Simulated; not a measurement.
Consider the cleavage of the As–Si bond: `N[SiH]([AsH2])C=O` + NH₃ → `N[AsH2]` + `N[SiH2]C=O`.

Isolated molecules relaxed with PBE0-D4/def2-TZVP; ΔE leaves out vibrations. CCSD(T)/CBS adds triple-zeta CCSD(T) − MP2 to the extrapolated MP2 energy (def2 sets, frozen cores). This one scheme is used for every species. DFT in def2-TZVPP. HSE06 is defined as in plane-wave codes. For As outer-core shells are correlated without core-valence functions, which leaves a few kJ/mol of doubt a bond. Scalar relativity is left out up to krypton. One conformer a species, not always the lowest.

`N[SiH]([AsH2])C=O`:

Z-matrix (Å, degrees):
```
Si
As 1 2.366
C 1 1.926 2 103.9
N 1 1.709 2 113.4 3 -125.6
H 1 1.488 2 108.8 3 112.9
H 2 1.524 1 91.0 3 74.9
H 2 1.521 1 91.3 3 167.4
O 3 1.206 1 122.6 2 -114.6
H 3 1.120 1 118.2 2 64.2
H 4 1.008 1 119.1 2 50.7
H 4 1.009 1 119.2 2 -168.7
```

NH₃:

```xyz
4

N    -0.167    0.089    0.209
H     0.745   -0.187    0.550
H    -0.560   -0.711   -0.271
H    -0.019    0.809   -0.487
```

`N[AsH2]`:

Cartesian coordinates in Å:
```
N 0.260 -0.651 0.652
As -0.893 0.171 -0.544
H 1.190 -0.255 0.685
H -0.131 -0.642 1.584
H -0.109 -0.218 -1.792
H -0.316 1.595 -0.584
```

`N[SiH2]C=O`:

Cartesian coordinates in Å:
```
N -1.129 0.599 0.715
Si 0.510 0.231 0.465
C 0.497 -0.708 -1.213
O -0.545 -0.973 -1.761
H -1.528 0.941 1.569
H -1.801 0.171 0.098
H 1.146 -0.662 1.478
H 1.394 1.424 0.340
H 1.456 -1.022 -1.690
```

```json
{"level": "HSE06-D4", "ΔE (kcal/mol)": "20.0"}
{"level": "BHLYP-D4", "ΔE (kcal/mol)": "17.3"}
{"level": "CCSD/def2-TZVPP", "ΔE (kcal/mol)": "17.0"}
{"level": "HF/CBS(def2)", "ΔE (kcal/mol)": "12.7"}
```

(1) What does CCSD(T)/CBS give? (Best estimate.)

Largest T1 diagnostic among the species: 0.014.

## Answers

(1) The program gave: +18.9 kcal/mol. The listed levels differ from it by 1.1, -1.6, -1.9, -6.2 kcal/mol.

At CCSD(T), def2-SVP lies −2.1 kcal/mol from the extrapolated value and def2-TZVPP −1.2 kcal/mol. The D4 term adds +1.8 kcal/mol with B3LYP and +1.1 kcal/mol with PBE0; it sums over pairs of atoms, weighted by their polarisabilities, and B3LYP, whose exchange is more repulsive, gets the larger term. In def2-TZVPP, CCSD(T) changes the Hartree–Fock value by +4.7 kcal/mol (the triples alone add +0.7 kcal/mol) and MP2 changes it by +5.5 kcal/mol.

B3LYP here is the variant with VWN-RPA as its local correlation; programs differ in this.

CCSD(T)/CBS has its own doubt, a few kJ/mol and more with outer-core shells, so smaller differences from it don't rank the levels.

Wall-clock times of runs on species here (4 to 11 atoms): PBE0-D4/def2-TZVPP single point (4 runs), 0.46 to 4.3 s each; BHLYP-D4/def2-TZVPP single point (4 runs), 0.97 to 4.8 s each; CCSD(T)/def2-SVP single point (4 runs), 0.51 to 13 s each; PBE0-D4/def2-TZVP relaxation (4 runs), 2.4 to 88 s each; CCSD(T)/def2-TZVPP single point (4 runs), 1.6 s to 5.9 min each; PBE0-D4/def2-TZVP vibrational analysis (4 runs), 7.5 s to 3.8 min each. They ran on 2 to 4 threads of various AMD EPYC, Arm Neoverse and Intel Xeon processors (where recorded). Some hosts were shared with other jobs. The program was a development build.
